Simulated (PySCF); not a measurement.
# Löwdin shares of the frontier orbitals

C5H14OSi2.
Structure used (PBE0-D3(BJ)/def2-SVP), in Å, numbered top down from 1:
```xyz
22
C5H14OSi2 angstrom
C      2.1290    1.6906    0.7847
C      1.8957    0.3837    0.6287
C      1.3672   -0.2664   -0.6041
Si    -0.4501   -0.7680   -0.4183
C     -0.6668   -1.9164    1.0432
C     -1.0663   -1.5492   -2.0002
O     -1.3514    0.6061   -0.1451
Si    -1.4747    2.1366    0.4608
H      1.9854    2.3993   -0.0373
H      2.4773    2.0968    1.7376
H      2.0615   -0.2774    1.4894
H      1.9385   -1.1807   -0.8462
H      1.4475    0.4079   -1.4736
H     -0.3190   -1.4407    1.9733
H     -0.1038   -2.8532    0.9052
H     -1.7288   -2.1755    1.1756
H     -0.4989   -2.4632   -2.2367
H     -0.9630   -0.8531   -2.8470
H     -2.1300   -1.8203   -1.9142
H     -2.8991    2.5682    0.3383
H     -1.0801    2.1871    1.9008
H     -0.6243    3.0903   -0.3141
```

Theory: TDDFT CAM-B3LYP/def2-SVPD, vertical, gas phase, core orbitals frozen in the response (PySCF 2.14.0, density-fitted response routines).

Kohn–Sham orbitals with the atoms that hold most of them (Löwdin shares over 4%, at most four atoms; ? is withheld):

| orbital | ε (eV) | atoms |
| --- | --- | --- |
| LUMO+2 | 1.43 | Si8 40%, H22 12%, H21 12%, H20 10% |
| LUMO+1 | 1.28 | C2 27%, C1 24%, Si8 8%, H9 6% |
| LUMO | ? | ? |
| HOMO | -8.30 | C1 30%, C2 24%, C3 15%, Si4 7% |
| HOMO-1 | -9.53 | ? |
| HOMO-2 | -10.06 | O7 32%, Si8 15%, H20 11%, C2 9% |
| HOMO-3 | -10.54 | Si8 18%, C6 16%, H21 13%, H20 9% |

(1) Which atoms hold the LUMO, and with what shares?

(2) Give the leading atoms of the HOMO-1.

(3) What is the LUMO energy, and the HOMO–LUMO gap?

Answers

(1) Si4 (bonded to 3 C and O) 13%; Si8 (bonded to O and 3 H) 10%; C5 (bonded to Si and 3 H) 8%; C6 (bonded to Si and 3 H) 7%. By element: silicon 23%, carbon 15% or more.

(2) O7 (bonded to 2 Si) 26%; C5 (bonded to Si and 3 H) 17%; C6 (bonded to Si and 3 H) 13%; Si4 (bonded to 3 C and O) 12%. By element: carbon 30% or more, oxygen 26%, silicon 12% or more.

(3) ε(LUMO) = 0.96 eV; the gap is 9.25 eV (0.3400 hartree).

Task: The HOMO–LUMO gap is 9.25 eV. Where does the response calculation put the lowest singlet, and from which orbitals?

Result: S1 is at 6.62 eV (f = 0.175), 2.64 eV below the gap, made of HOMO→LUMO (65%), HOMO→LUMO+1 (25%). Without the coupling terms of the response equations the lowest excitation would equal the gap.

Next come S2 at 6.80 eV (f 0.135), HOMO→LUMO+1 (64%), HOMO→LUMO (17%); S3 at 7.20 eV (f 0.0074), HOMO→LUMO+2 (52%), HOMO→LUMO+4 (15%), HOMO→LUMO+5 (9%); S4 at 7.39 eV (f 0.0008), HOMO→LUMO+4 (36%), HOMO→LUMO+3 (23%), HOMO→LUMO+2 (16%); S5 at 7.48 eV (f 0.0089), HOMO-1→LUMO (62%), HOMO-1→LUMO+2 (11%), HOMO-1→LUMO+3 (8%).

Löwdin shares depend on the basis, the more so with diffuse functions.

Hardware: one thread, Arm Neoverse N1 (aarch64) (shared host). Cost: 5.9 min of wall time, 1.4 GiB resident at most.

One conformer stands for the species.
